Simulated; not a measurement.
Valence configurations of the seaborgium ion Sg+ (all share [Rn]). Calculated with a radial shooting solver on a logarithmic mesh with Libxc functionals: Dirac Kohn-Sham, LDA (Slater exchange, Perdew-Wang correlation), spin-unpolarised, spherical densities, finite nucleus; open shells are shared between the two j in proportion to 2j + 1; Fermi nuclear charge, rms radius 5.97 fm (estimated from 0.836 A^(1/3) + 0.57 fm). Energies are relative to 5f14 6d3 7s2; eigenvalues in eV.

| valence | E (eV) | e(5f5/2) | e(5f7/2) | e(6d3/2) | e(6d5/2) | e(7p1/2) |
|---|---|---|---|---|---|---|
| 5f14 6d3 7s2 | 0.000 | -40.607 | -36.895 | -13.125 | -11.509 | - |
| 5f14 6d4 7s1 | 2.462 | -39.022 | -35.312 | -12.138 | -10.609 | - |
| 5f14 6d2 7s2 7p1 | 5.462 | -44.177 | -40.458 | -15.713 | -13.943 | -10.307 |
| 5f14 6d3 7s1 7p1 | 7.244 | -42.419 | -38.704 | -14.621 | -12.943 | -9.883 |
| 5f14 6d3 7p2 | 14.787 | -44.149 | -40.432 | -16.031 | -14.290 | -10.755 |
| 5f13 6d4 7s2 | 28.576 | -46.399 | -42.560 | -14.466 | -12.638 | - |
| 5f13 6d3 7s2 7p1 | 35.103 | -50.066 | -46.221 | -17.163 | -15.181 | -10.627 |
| 5f12 6d3 7s2 7p2 | 78.389 | -59.801 | -55.823 | -21.342 | -18.997 | -12.279 |
| 5f11 6d4 7s2 7p2 | 118.30 | -65.850 | -61.745 | -22.803 | -20.252 | -12.558 |
| 5f11 6d3 7s2 7p3 | 130.19 | -69.755 | -65.641 | -25.616 | -22.913 | -13.886 |

NIST lists [Rn] 5f14 6d3 7s2 as the ground configuration; this level of theory agrees among the configurations tried. The energies are those of spherical spin-averaged densities, not of single terms.

Run times: 10 timed runs behind this took 0.18 to 0.2 s of wall time each (median 0.19 s), on one thread (processor not recorded).
